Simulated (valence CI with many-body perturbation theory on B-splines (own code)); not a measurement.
**E1 transitions of W IV**

Calculated by relativistic CI+MBPT: three valence electrons over a frozen Dirac-Fock core [Xe] 4f14, radial functions for each j: 9 s, 9 p, 10 d, 8 f, 5 g, 3 h, 1 i, with the one-electron correlation potential Σ1, the two-electron term Σ2, the three-electron term Σ3, Breit, model QED; selected CI, second order for the rest, scaled by the run's own slope (own B-spline code, finite nucleus).

Set against measurement, 53 firmly paired levels are off by 1247 cm⁻¹ on average, the worst by 2882. With 11 doubtful pairs counted in, the figures over all 64 are 1259 and 2882. The measured levels come from a selection out of J. Phys. B 45, 035001 (2012).

Lines 101 to 150 of 237 in falling wavelength, among levels below 116356 cm⁻¹, chosen from the strongest by gf and those to the six lowest levels. Wavelengths and rates use the calculated energies, and at a given line strength a rate goes as λ⁻³, so a wrong wavelength makes a wrong rate. Electric multipoles are in the length gauge with retardation, E1 and E2 with the static RPA response of the core. Weak lines are less certain than strong ones. Lines between different terms over intervals too small for the method are left out, as are lines whose strength nearly cancels. Where a level lies close to another of its J and parity, the split of strength between their lines is uncertain. The highest levels of a list are the least certain.

Where both levels of a line are paired with measured ones, from J. Phys. B 45, 035001 (2012), the wavelength that these give stands beside the calculated one, and Miss is how far the calculated wavelength lies from it. The measured values were transcribed from the pages of the source, so a misread entry can't be ruled out. A question mark means that the comparison is doubtful, for a reason given below the table.

Names give the largest LS component (configuration and term), which can be under half, so a name can repeat, a term be missing and a line seem to break the LS rules; names also repeat where a configuration has a term twice. Letters in brackets count levels of one name in rising energy.

| λ vac (Å) | λ from measured levels | Miss (%) | Upper | Lower | A (s⁻¹) | log gf | Branch % |
| --- | --- | --- | --- | --- | --- | --- | --- |
| 1338 | 1343 | -0.36 | 5d²6p ²F°_7/2 [a] | 5d³ ²F_7/2 | 7.00e+07 | -0.82 | 2.8 |
| 1331 | 1335 | -0.28 | 5d²6p ²F°_7/2 [a] | 5d³ ²F_5/2 | 8.57e+07 | -0.74 | 3.4 |
| 1317 | 1332 | -1.2 | 5d²6p ⁴G°_5/2 | 5d³ ⁴P_3/2 [a] | 3.01e+07 | -1.33 | 4.3 |
| 1294 | 1301 | -0.52 ? | 5d²6p ⁴G°_9/2 [b] | 5d³ ²F_7/2 | 6.32e+07 | -0.80 | 3.6 |
| 1269 | 1280 | -0.87 | 5d²6p ⁴F°_3/2 | 5d³ ⁴P_1/2 | 3.82e+07 | -1.43 | 2.1 |
| 1269 | 1276 | -0.61 | 5d²6p ²F°_5/2 [a] | 5d³ ²F_7/2 | 9.42e+07 | -0.87 | 5.5 |
| 1265 | 1269 | -0.36 | 5d²6p ²G°_7/2 [a] | 5d³ ²F_5/2 | 8.80e+07 | -0.77 | 4.2 |
| 1250 | 1273 | -1.8 | 5d²6p ⁴G°_5/2 | 5d³ ⁴F_7/2 | 4.91e+06 | -2.16 | 0.7 |
| 1245 | 1255 | -0.82 | 5d²6p ⁴F°_3/2 | 5d³ ⁴P_3/2 [a] | 8.19e+07 | -1.12 | 4.6 |
| 1234 | 1243 | -0.72 ? | 5d²6p ²F°_7/2 [b] | 5d³ ²F_7/2 | 6.72e+07 | -0.91 | 3.6 |
| 1228 | 1236 | -0.64 ? | 5d²6p ²F°_7/2 [b] | 5d³ ²F_5/2 | 7.51e+07 | -0.87 | 4.1 |
| 1216 | 1226 | -0.81 | 5d²6p ²F°_5/2 [a] | 5d³ ²P_3/2 | 2.13e+08 | -0.55 | 12.3 |
| 1203 | 1209 | -0.50 | 5d²6p ²F°_5/2 [b] | 5d³ ²F_5/2 | 2.08e+08 | -0.57 | 7.4 |
| 1202 | 1223 | -1.7 | 5d²6p ⁴G°_5/2 | 5d³ ⁴F_5/2 | 1.65e+06 | -2.67 | 0.2 |
| 1192 | 1203 | -0.90 | 5d²6p ⁴F°_7/2 | 5d³ ⁴P_5/2 | 1.75e+08 | -0.53 | 9.0 |
| 1178 | 1196 | -1.5 | 5d²6p ⁴G°_7/2 | 5d³ ⁴F_9/2 | 4.20e+07 | -1.16 | 4.8 |
| 1177 | 1186 | -0.81 | 5d²6p ⁴F°_5/2 [a] | 5d³ ⁴P_3/2 [a] | 2.91e+08 | -0.44 | 18.9 |
| 1161 | 1170 | -0.77 | 5d²6p ²F°_5/2 [b] | 5d³ ²P_3/2 | 1.33e+08 | -0.79 | 4.7 |
| 1159 | 1167 | -0.73 | 5d²6p ²F°_7/2 [a] | 5d³ ⁴P_5/2 | 1.26e+08 | -0.69 | 5.1 |
| 1154 | 1172 | -1.6 | 5d²6p ⁴G°_5/2 | 5d³ ⁴F_3/2 | 1.62e+08 | -0.71 | 23.3 |
| 1152 | 1162 | -0.88 | 5d²6p ⁴D°_5/2 [a] | 5d³ ⁴P_5/2 | 1.03e+08 | -0.91 | 3.6 |
| 1152 | 1161 | -0.84 ? | 5d²6p ²F°_7/2 [b] | 5d³ ²D_5/2 [a] | 3.24e+08 | -0.29 | 17.6 |
| 1143 | 1161 | -1.6 | 5d²6p ⁴G°_7/2 | 5d³ ⁴F_7/2 | 2.52e+07 | -1.40 | 2.9 |
| 1142 | 1154 | -1.1 | 5d²6p ²F°_7/2 [a] | 5d³ ²H_9/2 | 2.21e+08 | -0.46 | 8.9 |
| 1142 | 1158 | -1.4 | 5d²6p ⁴F°_3/2 | 5d³ ⁴F_5/2 | 1.07e+07 | -2.08 | 0.6 |
| 1141 | 1154 | -1.0 | 5d²6p ⁴D°_1/2 [a] | 5d³ ⁴P_1/2 | 2.83e+08 | -0.96 | 10.5 |
| 1139 | 1153 | -1.2 | 5d²6p ⁴D°_3/2 [b] | 5d³ ⁴P_5/2 | 2.44e+08 | -0.72 | 10.2 |
| 1137 | 1148 | -0.95 | 5d²6p ⁴S°_3/2 | 5d³ ²D_5/2 [a] | 2.54e+08 | -0.71 | 11.3 |
| 1132 | 1144 | -1.1 ? | 5d²6p ²G°_7/2 [b] | 5d³ ²G_9/2 | 8.73e+07 | -0.87 | 2.7 |
| 1130 | 1138 | -0.70 | 5d²6p ²F°_5/2 [b] | 5d³ ²D_5/2 [a] | 1.74e+08 | -0.70 | 6.2 |
| 1125 | 1137 | -1.1 | 5d²6p ⁴D°_5/2 [a] | 5d³ ²G_7/2 | 1.64e+08 | -0.73 | 5.8 |
| 1124 | 1128 | -0.31 ? | 5d²6p ²D°_3/2 | 5d³ ⁴P_1/2 | 3.13e+08 | -0.63 | 16.5 |
| 1123 | 1133 | -0.87 ? | 5d²6p ²F°_5/2 [a] | 5d³ ⁴P_3/2 [b] | 1.60e+08 | -0.74 | 9.3 |
| 1123 | 1139 | -1.4 | 5d²6p ⁴F°_5/2 [a] | 5d³ ⁴F_7/2 | 1.73e+05 | -3.71 | 0.0 |
| 1122 | 1133 | -1.0 | 5d²6p ⁴D°_1/2 [a] | 5d³ ⁴P_3/2 [a] | 3.89e+07 | -1.83 | 1.4 |
| 1121 | 1136 | -1.3 | 5d²6p ²H°_9/2 | 5d³ ²H_11/2 | 6.83e+07 | -0.89 | 3.7 |
| 1121 | 1130 | -0.86 ? | 5d²6p ⁴F°_5/2 [b] | 5d³ ⁴P_3/2 [a] | 9.11e+07 | -0.99 | 5.7 |
| 1120 | 1131 | -0.96 ? | 5d²6p ⁴D°_5/2 [b] | 5d³ ²P_3/2 | 2.06e+08 | -0.63 | 11.2 |
| 1117 | 1135 | -1.6 ? | 5d²6p ⁴D°_3/2 [a] | 5d³ ⁴P_1/2 | 1.68e+08 | -0.90 | 7.3 |
| 1106 | 1117 | -1.0 | 5d²6p ²S°_1/2 | 5d³ ⁴P_1/2 | 5.61e+07 | -1.69 | 2.7 |
| 1105 | 1108 | -0.28 ? | 5d²6p ²D°_3/2 | 5d³ ⁴P_3/2 [a] | 3.03e+08 | -0.65 | 16.0 |
| 1103 | 1120 | -1.5 | 5d²6p ⁴G°_7/2 | 5d³ ⁴F_5/2 | 1.95e+08 | -0.55 | 22.1 |
| 1098 | 1115 | -1.5 ? | 5d²6p ⁴D°_3/2 [a] | 5d³ ⁴P_3/2 [a] | 3.00e+08 | -0.66 | 13.1 |
| 1098 | 1114 | -1.4 | 5d²6p ⁴G°_9/2 [a] | 5d³ ⁴F_9/2 | 3.57e+08 | -0.19 | 29.5 |
| 1098 | 1112 | -1.3 | 5d²6p ⁴F°_3/2 | 5d³ ⁴F_3/2 | 1.09e+09 | -0.10 | 61.1 |
| 1095 | 1106 | -1.0 ? | 5d²6p ⁴D°_3/2 [c] | 5d³ ⁴P_3/2 [b] | 5.76e+08 | -0.38 | 33.2 |
| 1093 | 1104 | -1.0 | 5d²6p ⁴D°_3/2 [c] | 5d³ ²P_1/2 | 2.15e+08 | -0.81 | 12.4 |
| 1092 | 1105 | -1.1 | 5d²6p ²G°_7/2 [a] | 5d³ ²H_9/2 | 1.20e+08 | -0.76 | 5.7 |
| 1091 | 1101 | -0.89 ? | 5d²6p ⁴D°_5/2 [b] | 5d³ ²D_5/2 [a] | 3.15e+08 | -0.47 | 17.2 |
| 1089 | 1102 | -1.2 | 5d²6p ⁴P°_3/2 | 5d³ ²D_5/2 [a] | 2.16e+08 | -0.81 | 10.2 |

Over the 36 lines with a measured wavelength and no question mark the mean size of the miss is 1.0 %, the median 1.0 % and the largest 1.8 %. With the 14 doubtful ones counted in, the figures over all 50 are 1.0 %, 0.98 % and 1.8 %.

Doubtful pairings, in cm⁻¹ above the measured ground level. Weight is the share of the computed level that has the source's configuration and term, or its configuration where the label shows no term; it is summed over the four largest components and can fall short. A dash means that none of the four has the name.

| Level | Label in the source | Measured | Computed | Difference | Weight % | Doubt |
| --- | --- | --- | --- | --- | --- | --- |
| 5d³ ⁴P_3/2 [b] | 5d3 2D | 18519.0 | 18984.1 | +465 | 40 | the computed level leads with another term |
| 5d²6p ⁴F°_5/2 [b] | 5d2(3P) 6p 4D° | 98691.8 | 99959.1 | +1267 | – | the computed level leads with another term |
| 5d²6p ²D°_3/2 | 5d2(3F) 6p 2D° | 100449.9 | 101201.2 | +751 | 51 | several other levels of its configuration are doubtful pairs |
| 5d²6p ⁴D°_3/2 [a] | 5d2(1D) 6p 2D° | 99867.2 | 101757.9 | +1891 | 10 | the computed level leads with another term; another computed level of its J and parity would differ by only +1334 |
| 5d²6p ⁴G°_9/2 [b] | 5d2(3F) 6p 4F° | 105263.4 | 106429.2 | +1166 | 22 | the computed level leads with another term |
| 5d²6p ²F°_7/2 [b] | 5d2(1G) 6p 2G° | 108872.0 | 110216.2 | +1344 | – | the computed level leads with another term |
| 5d²6p ²G°_7/2 [b] | 5d2(3F) 6p 4D° | 111515.2 | 112591.5 | +1076 | 27 | the computed level leads with another term |
| 5d²6p ⁴D°_5/2 [b] | 5d2(3F) 6p 2D° | 113621.0 | 115052.8 | +1432 | 27 | the computed level leads with another term |

Run time: the run behind this took 3.1 min on one thread of Intel Xeon at 2.3 GHz. The host was shared with other jobs, which can slow a run.
